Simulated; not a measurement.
An input meant for GeS₂⁺ (charge 1, doublet).

```yaml
crystal:
  periodic: [false, false, false]
  atoms:
    - {symbol: Ge, position_ang: [-0.372764, 0.483854, -1.235667]}
    - {symbol: S, position_ang: [0.672767, 0.618971, 0.808223]}
    - {symbol: S, position_ang: [-0.299993, -1.102835, 0.427454]}
basis:
  gaussian: {orbitals: def2-mTZVPP}
total_charge: 1
magnetization: {spin_polarized: true, initial_magnetization: 1}
hamiltonian: {xc: {name: HF}}
correlation: {method: mp2, frozen_orbitals: {Ge: 9}}
scf: {omitted_lower_state_checks: [starts]}
```

```sh
$ dft run in.yaml --threads 4 --pin off --events-out ev --progress --plain --max-ram 3916MiB
```

Shortened log:

```
Functional definition: HF
Error: "frozen_orbitals" has no count for S
```

In this input frozen orbitals are typed for one element alone, and the program wants a count for each (the count typed has to fit that element's core, too). The program refused the input.

The run behind this (3 atoms in its input) lasted 0.05 s of wall time on 4 threads of Arm Neoverse V1. The host was shared with other jobs. The program was a development build.
